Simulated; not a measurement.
All-electron atom: the actinium ion Ac2+ in [Rn] 7s1 (the NIST ground configuration). All-electron calculation, Dirac Kohn-Sham, PBEsol, spin-unpolarised, spherical densities, finite nucleus; Fermi nuclear charge, rms radius 5.6697 fm. Program: a radial shooting solver on a logarithmic mesh with Libxc functionals.

Radial electron density D(r) = 4 pi r^2 rho(r):

```
   r/bohr * D(r) (the largest magnitude, 168, reaches the edge; | marks zero)
 0.001706 |            *
  0.00233 |                 *
 0.003209 |                        *
 0.004384 |                                *
 0.005989 |                                       *
 0.008248 |                                           *
  0.01127 |                                           *
  0.01539 |                                       *
   0.0212 |                                       *
  0.02896 |                                             *
  0.03957 |                                                      *
  0.05449 |                                                    *
  0.07444 |                                            *
   0.1025 |                                                 *
     0.14 |                                                  *
   0.1913 |                                  *
   0.2635 |                                   *
     0.36 |                                  *
   0.4918 |                 *
   0.6772 |           *
   0.9252 |       *
    1.264 |   *
    1.741 | *
    2.378 |*
    3.275 *
    4.474 *
    6.112 *
    8.417 *
```

D(r) has 4 maxima, at r = 0.00937, 0.0443, 0.123, 0.307 bohr, and minima at 0.0190, 0.0781, 0.219 bohr, inside which lie 2.06, 10.95, 30.07 electrons.

The run behind this took 0.17 s of wall time on one thread (processor not recorded).
